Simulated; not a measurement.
Reaction (cleavage of the Zn–B bond): `[BH2][Zn][NH2]` + H₂S → `[NH2][Zn][SH]` + BH₃

Computed with an electronic-structure code on PBE0-D4/def2-TZVP structures; ΔE is electronic, products minus reactants. CCSD(T)/CBS adds triple-zeta CCSD(T) − MP2 to the extrapolated MP2 energy (def2 sets, frozen cores). This one scheme is used for every species. Functionals use def2-TZVPP. B3LYP here is the variant with VWN-RPA as its local correlation; programs differ in this. HSE06 is defined as in plane-wave codes. Scalar relativity is left out up to krypton. Each species was taken in one conformer, which may not be the lowest.

```
             level  ΔE (kcal/mol)  difference from CCSD(T)/CBS
       LDA (SPW92)          -20.2                          5.9
            PBE-D4          -21.7                          4.4
         revPBE-D4          -22.1                          4.0
           BLYP-D4          -22.3                          3.8
         r2SCAN-D4          -24.0                          2.1
            B97M-V          -23.6                          2.5
          B3LYP-D4          -24.3                          1.8
        r2SCANh-D4          -24.8                          1.3
        r2SCAN0-D4          -25.7                          0.4
          BHLYP-D4          -26.9                         -0.8
      CAM-B3LYP-D4          -24.4                          1.7
           ωB97X-V          -24.9                          1.2
           ωB97M-V          -24.5                          1.6
            B2PLYP          -25.3                          0.8
               PBE          -21.5                          4.6
            revPBE          -21.8                          4.3
              BLYP          -21.9                          4.2
            r2SCAN          -23.9                          2.2
              PBE0          -24.1                          2.0
             B3LYP          -24.0                          2.1
           r2SCANh          -24.7                          1.4
           r2SCAN0          -25.7                          0.4
             HSE06          -24.2                          1.9
             BHLYP          -26.5                         -0.4
         CAM-B3LYP          -24.2                          1.9
           LC-ωPBE          -24.0                          2.1
RPA@PBE/def2-TZVPP          -24.1                          2.0
       HF/def2-SVP          -28.4                         -2.3
     CCSD/def2-SVP          -23.2                          2.9
  CCSD(T)/def2-SVP          -22.8                          3.3
     HF/def2-TZVPP          -30.2                         -4.1
SCS-MP2/def2-TZVPP          -26.4                         -0.3
   CCSD/def2-TZVPP          -25.2                          0.9
CCSD(T)/def2-TZVPP          -24.9                          1.2
     HF/def2-QZVPP          -30.6                         -4.5
    MP2/def2-QZVPP          -27.3                         -1.2
SCS-MP2/def2-QZVPP          -27.2                         -1.1
      HF/CBS(def2)          -30.6                         -4.5
     MP2/CBS(def2)          -27.7                         -1.6
    CCSD/CBS(def2)          -26.4                         -0.3
       CCSD(T)/CBS          -26.1                            0
```

Largest T1 diagnostic among the species: 0.016.

In def2-TZVPP, CCSD(T) changes the Hartree–Fock value by +5.3 kcal/mol (the triples alone add +0.3 kcal/mol) and MP2 by +3.7 kcal/mol. At CCSD(T), def2-SVP lies +3.3 kcal/mol from the extrapolated value and def2-TZVPP +1.2 kcal/mol. Leaving LDA and LC-ωPBE aside and taking each functional with its dispersion term where it has one, the values spread over 5.2 kcal/mol, from BHLYP-D4 to PBE-D4. LDA lies +1.3 kcal/mol from PBE without D4.

Wall-clock times of runs on species here (3 to 7 atoms): CCSD(T)/def2-SVP single point (2 runs), 0.15 to 0.3 s each on 2 threads; PBE0-D4/def2-TZVPP single point (4 runs), 0.25 to 2.8 s each on 2 to 4 threads; B3LYP-D4/def2-TZVPP single point (4 runs), 0.25 to 4.3 s each on 2 to 4 threads; LC-wPBE/def2-TZVPP single point (2 runs), 1.2 to 2.6 s each on 2 to 4 threads; B97M-V/def2-TZVPP single point (4 runs), 0.55 to 8.5 s each on 2 to 4 threads; PBE0-D4/def2-TZVP vibrational analysis (4 runs), 2.9 to 79 s each on 2 to 4 threads. They ran on Arm Neoverse V1 or Arm Neoverse V2 (where recorded). Some hosts were shared with other jobs. The program was a development build.
